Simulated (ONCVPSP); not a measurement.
**Plane-wave convergence, ONCV potential for Nb**

ONCVPSP 4.0.1 input, shortened (lines: element, Z, core and valence counts, functional; n l f; lmax; l rc ep ncon nbas qcut; lloc lpopt rc5 dvloc0; l nproj debl; icmod fcfact rcfact), PBE, scalar-relativistic:

```
  Nb 41.00    6    4        4      upf
    1    0    2.00
    2    0    2.00
    2    1    6.00
    3    0    2.00
    3    1    6.00
    3    2   10.00
    4    0    2.00
    4    1    6.00
    4    2    4.00
    5    0    1.00
    2
    0    1.75    0.00    3    7    9.00
    1    1.85    0.00    5    9    8.80
    2    1.70    0.00    5    8    6.70
    2    5    1.70    0.00
    0    2    1.70
    1    2    0.60
    2    0    2.80
    3    3.00    1.05
```

In the p channel the program set the typed energies aside and used -1.269, 0.250 Ha.

**Question.** For each optimised wave give the share of its norm inside rc, the residual kinetic energy above qcut (Ha) and the cutoffs (Ha) for errors of 10, 1, 0.1 and 0.01 mHa per electron.

**Answer.**

```tsv
wave	norm inside rc	residual KE	10 mHa	1 mHa	0.1 mHa	0.01 mHa
4s	0.918	1.5e-08	18.7	24.2	28.8	32.6
5s	0.043	3.0e-09	13.2	20.0	25.4	29.9
4p	0.876	2.4e-07	14.1	23.4	28.9	32.9
p projector 2	0.091	1.3e-07	7.5	20.4	27.2	32.1
4d	0.392	6.3e-05	12.7	17.5	21.8	38.8
```

The occupied waves need 24 Ha and 29 Ha for 1 and 0.1 mHa. 2 of 4 tests not solved or not reliable.

Run time: the ONCVPSP run behind this took 3.5 s (wall time) on one thread (processor not recorded).
